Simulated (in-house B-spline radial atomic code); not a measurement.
Whole-atom quantities along the 59-electron series, configuration [Kr] 4d10 4f13. Breit and QED terms are first order and not part of the total energy; the density at the nucleus is averaged over the nuclear charge. Computed with an all-electron radial atomic-structure program (B-spline basis): Dirac-Hartree-Fock, average of the configuration, finite nuclei.

For ions that NIST doesn't list, the configuration is carried over from the isoelectronic series.

```tsv
ion	Z	E/Z² (Eh)	Σ<r²> (bohr²)	n(0)/Z³ (bohr⁻³)	Lamb diamagnetic shielding (ppm)	repulsion over attraction	Breit energy (eV)	self-energy (eV)	vacuum polarisation (eV)	Dirac less non-relativistic energy (Eh)
Hg21+	80	-3.043	7.443	4.1038	10640.9	0.12553	600	516.11	-101.51	-1235.48
Tl22+	81	-3.0605	7.096	4.2819	10843.8	0.12411	626.7	542.32	-108.25	-1308.08
Pb23+	82	-3.078	6.7744	4.465	11049.1	0.1227	654.3	569.68	-115.4	-1384.17
Bi24+	83	-3.0955	6.4755	4.6602	11257	0.12129	682.8	598.25	-123.01	-1463.93
Po25+	84	?	?	?	?	?	?	?	?	?
At26+	85	-3.1304	5.937	5.0938	11681.1	0.1185	742.65	659.2	-139.7	-1635.07
Rn27+	86	-3.1477	5.6936	5.2645	11897.1	0.11712	774	691.67	-148.7	-1726.4
Fr28+	87	-3.1651	5.4654	5.5126	12116.6	0.11575	806.4	725.58	-158.42	-1822.38
Ra29+	88	-3.1825	5.251	5.7642	12339.3	0.11438	839.84	761	-168.73	-1922.77
Ac30+	89	-3.2	5.0493	6.0733	12565.8	0.11302	874.37	798.01	-179.8	-2028.09
Th31+	90	-3.2174	4.8593	6.305	12794.9	0.11167	909.95	836.66	-191.34	-2137.69
Pa32+	91	?	?	?	?	?	?	?	?	?
U33+	92	-3.2524	4.5104	6.9041	13265.2	0.109	984.58	919.29	-216.92	-2372.79
Np34+	93	?	?	?	?	?	?	?	?	?
Pu35+	94	-3.2877	4.198	7.6009	13751.9	0.10636	1064.02	1009.75	-246	-2630.01
Am36+	95	-3.3054	4.0538	7.9891	14001.9	0.10505	1105.65	1058.15	-262	-2767.51
Cm37+	96	-3.3233	3.9169	8.492	14257.6	0.10374	1148.66	1108.77	-279.38	-2911.89
Bk38+	97	-3.3413	3.7867	8.9486	14517.5	0.10244	1192.97	1161.67	-297.66	-3062.28
Cf39+	98	-3.3593	3.6629	9.4061	14782.3	0.10115	1238.67	1216.92	-317.07	-3219.25
Es40+	99	-3.3775	3.5449	9.9164	15052.7	0.099871	1285.83	1274.66	-337.87	-3383.48
Fm41+	100	-3.3958	3.4324	10.427	15328.5	0.098596	1334.46	1335.05	-359.96	-3554.86
Md42+	101	-3.4143	3.3251	11.006	15610.8	0.097324	1384.67	1398.28	-383.7	-3734.23
No43+	102	-3.4329	3.2226	11.625	15899.4	0.096057	1436.49	1464.52	-409.09	-3921.69
Lr44+	103	-3.4517	3.1247	12.224	16193.9	0.094799	1489.92	1533.96	-435.97	-4117.09
Rf45+	104	-3.4707	3.031	12.927	16496.3	0.093541	1545.14	1606.9	-465.02	-4321.8
Db46+	105	-3.49	2.9413	13.681	16806.3	0.092287	1602.15	1683.63	-496.14	-4535.77
```

Question: Fill in the row of Po25+.

Answer: E/Z² (Eh): -3.1129; Σ<r²> (bohr²): 6.197; n(0)/Z³ (bohr⁻³): 4.8577; Lamb diamagnetic shielding (ppm): 11467.5; repulsion over attraction: 0.11989; Breit energy (eV): 712.24; self-energy (eV): 628.08; vacuum polarisation (eV): -131.07; Dirac less non-relativistic energy (Eh): -1547.45.

Question: Fill in the row of Pa32+.

Answer: E/Z² (Eh): -3.2349; Σ<r²> (bohr²): 4.6799; n(0)/Z³ (bohr⁻³): 6.6734; Lamb diamagnetic shielding (ppm): 13028.8; repulsion over attraction: 0.11033; Breit energy (eV): 946.73; self-energy (eV): 877.07; vacuum polarisation (eV): -203.94; Dirac less non-relativistic energy (Eh): -2253.1.

Question: Fill in the row of Np34+.

Answer: E/Z² (Eh): -3.2701; Σ<r²> (bohr²): 4.3499; n(0)/Z³ (bohr⁻³): 7.3387; Lamb diamagnetic shielding (ppm): 13507.4; repulsion over attraction: 0.10767; Breit energy (eV): 1023.76; self-energy (eV): 963.52; vacuum polarisation (eV): -231.29; Dirac less non-relativistic energy (Eh): -2499.18.

Question: With what power of Z does the column «Σ<r²> (bohr²)» change over this range?

Answer: A fit of the logarithm of its size against log Z from Z = 80 to 105 has slope -3.39. Unscreened non-relativistic hydrogenic orbitals would give -2.

Timing: 52 timed runs behind this took 0.06 to 1.5 s of wall time each (median 0.45 s), on one thread (processor not recorded).
